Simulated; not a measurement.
Relaxations of different proposals for one formula. Cl2H2O2Si2, drawn as Cl[Si@H]1O[Si@H](Cl)O1. Multiplicity 1 throughout.

Start A:

```xyz
8

Cl     0.4924     0.1584    -2.5144
Si     1.1119    -0.0680    -0.5433
O      0.3894     1.1284     0.4705
Si    -0.9447     0.0507     0.6197
Cl    -1.8540     0.0174     2.4771
O      0.1633    -1.2300     0.3135
H      2.5394    -0.2668    -0.3326
H     -1.8976     0.2100    -0.4905
```
Charge 0, spin multiplicity 1.

The numbers are results of PBE0/def2-TZVP, restricted as run, not measurements.

```json
[
 {"": "A", "start": "unrefined distance-geometry conformer 3", "first stationary point": "minimum", "final structure": "same bonds", "point group": "C2h", "ΔE (kcal/mol)": "0.0"},
 {"": "B", "start": "unrefined distance-geometry conformer 4", "first stationary point": "minimum", "final structure": "same bonds", "point group": "C2h", "ΔE (kcal/mol)": "0.0"},
 {"": "C", "start": "flat 2D drawing with 0.05 A of noise", "first stationary point": "minimum", "final structure": "same bonds", "point group": "C2h", "ΔE (kcal/mol)": "0.0"},
 {"": "D", "start": "flat 2D drawing taken as the geometry", "first stationary point": "saddle of order 2 (C2h; mode on H; against the end: Cl–Si 2.09 against 2.02 Å; sorted bond angles differing by up to 64°)", "final structure": "same bonds", "point group": "C2h", "ΔE (kcal/mol)": "0.0"},
 {"": "E", "start": "force-field geometry of the drawing", "first stationary point": "minimum", "final structure": "same bonds", "point group": "C2h", "ΔE (kcal/mol)": "0.0"},
 {"": "F", "start": "unrefined distance-geometry conformer 2", "first stationary point": "minimum", "final structure": "same bonds", "point group": "C2h", "ΔE (kcal/mol)": "0.0"},
 {"": "G", "start": "unrefined distance-geometry conformer 1", "first stationary point": "minimum", "final structure": "same bonds", "point group": "C2h", "ΔE (kcal/mol)": "0.0"}
]
```

A symmetric start tends to keep its symmetry and may stop on a saddle point; such points were followed down their imaginary modes. ΔE is the electronic energy of the final structure above the lowest one found. Bonds are judged by distance (1.2 times the sum of covalent radii, 1.32 for bridging hydrogen, 1.5 where pieces are held stiffly; atoms across a flat four-ring of two O, N, S or halogen bridges, and doubly bridged s-block atoms, are not joined). A few starts can't show that the lowest structure is among them. Ring puckers were sampled by these starts alone.
